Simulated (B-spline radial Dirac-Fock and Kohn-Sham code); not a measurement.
# Auger decay of the 2s hole in Fr³⁺

System: francium as Fr³⁺, configuration [Xe] 4f14 5d10 6s2 6p4.

Input of the calculation (task.json; shells as n, l, electrons):

```json
{"items": [{
  "Z": 87,
  "q": 3,
  "cfg": [[1, 0, 2], [2, 0, 2], [2, 1, 6], [3, 0, 2], [3, 1, 6], [3, 2, 10], [4, 0, 2], [4, 1, 6], [4, 2, 10], [4, 3, 14], [5, 0, 2], [5, 1, 6], [5, 2, 10], [6, 0, 2], [6, 1, 4]],
  "A": 223,
  "rrms": 5.6951,
  "do": ["binding", "quiet", "decay"],
  "holes": ["K", "L1", "L2", "L3", "M1", "M2", "M3", "M4", "M5", "N1", "N2", "N3", "N4", "N5", "N6", "N7"]
}]}
```

Command: `python xray_run.py task.json out`

The computed values come from an atomic code on a B-spline grid: independent-particle radiative and Coulomb Auger rates from relativistic LDA hole-state orbitals, with Dirac-Fock energies. Kinetic energies are configuration averages from the vacuum level; the two-hole energies are estimated from single-hole states.

```csv
transition,kinetic energy (eV),width (meV),share (%)
L1-L3M4,317.9,3440,25.7
L1-L2N7,411.7,270,2.0
L1-L3M5,462.8,4320,32.3
L1-L3N1,2370.1,252,1.9
L1-L3N4,2926.2,475,3.5
L1-L3N5,2959.9,570,4.3
L1-L3N6,3278.5,350,2.6
L1-L3N7,3286.6,428,3.2
L1-M1M3,10215.6,234,1.7
L1-M4M5,12380.0,304,2.3
```

Coster-Kronig rates are the weakest part of this model and often come out 1.5 to 2.5 times too large. The listed channels hold 80 % of the non-radiative rate. Summed by principal shells, of 13.4 eV in all: LLM 58.0 %, LLN 22.1 %, LMM 10.3 %, LMN 4.3 %, LLO 3.5 %, LMO 0.8 %.
